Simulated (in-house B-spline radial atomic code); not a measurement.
Radial electron density of the dubnium ion Db⁶⁺, [Rn] 5f13. Computed with an all-electron radial atomic-structure program (B-spline basis): scalar-relativistic (X2C) wB97X, spin-polarised, spherical fractional occupations, Fermi nucleus of rms radius 5.95995 fm.

Caution: exact exchange at fractional occupations of open shells leaves self-interaction of up to several eV.

One-electron X2C: radii and densities carry no picture-change correction, so inner-shell <1/r> comes out high (for 1s by about 2 % at Z = 33, 5 % at 54, 10 % at 75, 30 % at 118) and <r> low.

Columns: r (bohr), 4πr²n(r) (electrons per bohr), bar.

```
 0.00019    15.48 ###
0.000236    19.78 ####
0.000293    24.95 #####
0.000363    31.12 ######
 0.00045    38.53 ########
0.000558    47.35 ##########
0.000691    57.65 ############
0.000857    69.71 ##############
 0.00106    83.27 #################
 0.00132    98.88 ####################
 0.00163    115.1 #######################
 0.00202    132.1 ###########################
 0.00251    148.8 ##############################
 0.00311    163.3 #################################
 0.00386      174 ###################################
 0.00478      179 ####################################
 0.00593    176.8 ####################################
 0.00735    167.7 ##################################
 0.00911      154 ###############################
  0.0113    141.1 #############################
   0.014    136.6 ############################
  0.0174      147 ##############################
  0.0215    171.7 ###################################
  0.0267    201.1 #########################################
  0.0331    216.1 ############################################
   0.041      205 ##########################################
  0.0508    178.8 ####################################
   0.063    168.4 ##################################
  0.0782      190 #######################################
  0.0969      212 ###########################################
    0.12    192.3 #######################################
   0.149    149.1 ##############################
   0.185    142.3 #############################
   0.229      161 #################################
   0.284    140.7 #############################
   0.352    87.97 ##################
   0.436    61.49 #############
   0.541    61.42 #############
    0.67       54 ###########
   0.831    37.93 ########
    1.03    24.79 #####
    1.28     14.8 ###
    1.58    7.036 #
    1.96    2.197 
    2.43   0.3922 
    3.02  0.03811 
    3.74 0.001649 
    4.64 3.64e-05
```

On this grid the curve has 4 maxima, near 0.00478, 0.0331, 0.0969, 0.229 bohr.

The 5f down radial function P(r) = rR(r), positive near the nucleus:

| r (bohr) | P |
| --- | --- |
| 0.014 | 0.001233 |
| 0.0215 | 0.005272 |
| 0.0331 | 0.02099 |
| 0.0508 | 0.0731 |
| 0.0782 | 0.2127 |
| 0.12 | 0.4636 |
| 0.185 | 0.6499 |
| 0.284 | 0.3255 |
| 0.436 | -0.5673 |
| 0.67 | -1.17 |
| 1.03 | -0.9241 |
| 1.58 | -0.3888 |
| 2.43 | -0.07583 |
| 3.74 | -0.004721 |

Timing: the calculation behind this took 6 s on one thread (processor not recorded).
